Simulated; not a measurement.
C$_{5}$H$_{15}$FOSiSn (`C[O][Sn]([CH3])([F])[Si](C)(C)C`), relaxed with RKS PBE0-D4/def2-TZVP in the Gaussian-basis code of the program from a PBE-D4/def2-SVP geometry. The force threshold is 0.005 eV/Å; the program also tests the step.

Total charge 0; spin multiplicity 1. Sn: def2 effective core potential.

Start:

```xyz
24

C     1.701    0.152    2.522
O     0.302    0.025    2.599
Sn   -0.857    0.576    1.032
C    -2.819    0.389    1.913
F    -0.545    2.535    0.891
Si    0.153   -0.247   -1.220
C     1.589    0.940   -1.537
C     0.739   -2.036   -1.031
C    -1.164   -0.100   -2.572
H     2.161   -0.423    1.676
H     2.045    1.210    2.421
H     2.151   -0.251    3.458
H    -3.203    1.412    2.090
H    -3.512   -0.167    1.256
H    -2.693   -0.139    2.877
H     2.393    0.799   -0.786
H     2.022    0.778   -2.546
H     1.239    1.989   -1.462
H     1.251   -2.369   -1.959
H    -0.109   -2.725   -0.844
H     1.454   -2.136   -0.190
H    -1.525    0.944   -2.670
H    -2.038   -0.750   -2.366
H    -0.737   -0.405   -3.551
```

(1) How much energy does the relaxation release, and in how many steps? (An estimate is asked.)

(2) Which bonds change most? (Best estimate.)

(3) Give the relaxed structure. (An estimate is asked.)

Results:

(1) The program gave: 13.68 kJ/mol, in 62 steps, 6 of them rejected.

(2) The program gave: O2–Sn3 from 2.025 to 1.970 Å; Sn3–F5 from 1.989 to 1.949 Å; Sn3–C4 from 2.158 to 2.124 Å; C1–H10 from 1.121 to 1.101 Å.

(3) The program gave:
```xyz
24

C     1.726    0.205    2.509
O     0.333    0.067    2.584
Sn   -0.826    0.555    1.068
C    -2.766    0.260    1.881
F    -0.637    2.492    0.973
Si    0.154   -0.214   -1.197
C     1.656    0.857   -1.508
C     0.613   -2.026   -1.080
C    -1.146    0.064   -2.518
H     2.169   -0.392    1.697
H     2.037    1.248    2.368
H     2.163   -0.150    3.448
H    -3.506    0.792    1.282
H    -3.014   -0.801    1.908
H    -2.761    0.658    2.896
H     2.436    0.672   -0.766
H     2.072    0.648   -2.498
H     1.393    1.916   -1.461
H     1.069   -2.359   -2.018
H    -0.263   -2.651   -0.894
H     1.331   -2.203   -0.276
H    -1.441    1.115   -2.565
H    -2.042   -0.533   -2.334
H    -0.750   -0.218   -3.498
```

Wall-clock times of runs on this molecule (24 atoms): PBE0-D4/def2-SVP single point, 4.5 s; PBE0-D4/def2-TZVP relaxation, 2.5 min. They ran on one NVIDIA H100 GPU, with 6 threads (processor not recorded). Some GPUs were shared, and the program was a development build.
